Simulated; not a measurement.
Pm2+, 59 electrons, occupied as [Xe] 4f5. Calculated with a radial shooting solver on a logarithmic mesh with Libxc functionals: non-relativistic Kohn-Sham, TPSS, spin-polarised, spherical densities, point nucleus; open shells are filled with parallel spins first (spin-orbit coupling, left out, can overturn this in heavy ions); meta-GGA in the generalised Kohn-Sham scheme; relativity is left out, which matters for an element this heavy.

Normalised radial functions P(r) = r R(r), r in bohr:

r,4d up,4f down
0.002283,0.0000,0.0000
0.00307,0.0001,0.0000
0.004095,0.0003,0.0000
0.005505,0.0006,0.0000
0.007401,0.0014,0.0000
0.009872,0.0032,0.0000
0.01327,0.0072,0.0001
0.01784,0.0159,0.0002
0.0238,0.0336,0.0005
0.032,0.0696,0.0014
0.04302,0.1368,0.0040
0.05738,0.2471,0.0104
0.07714,0.4135,0.0265
0.1029,0.6047,0.0613
0.1383,0.7491,0.1334
0.186,0.6927,0.2622
0.2481,0.3143,0.4502
0.3335,-0.3728,0.6856
0.4484,-1.0615,0.8992
0.598,-1.3447,0.9976
0.8041,-1.1142,0.9411
1.081,-0.6330,0.7707
1.442,-0.2507,0.5653
1.939,-0.0621,0.3670
2.586,-0.0092,0.2105
3.476,-0.0006,0.0997
4.674,0.0000,0.0365
6.233,0.0000,0.0094
8.381,0.0000,0.0014

4d up: eigenvalue -139.65 eV, 1 radial node at r = 0.287 bohr, <r> = 0.688 bohr, 90 % of the charge inside 1.03 bohr. 4f down (empty): eigenvalue -15.262 eV, 0 radial nodes, <r> = 1.02 bohr, 90 % of the charge inside 1.80 bohr.

Time and hardware: the run behind this took 0.25 s on one thread (processor not recorded).
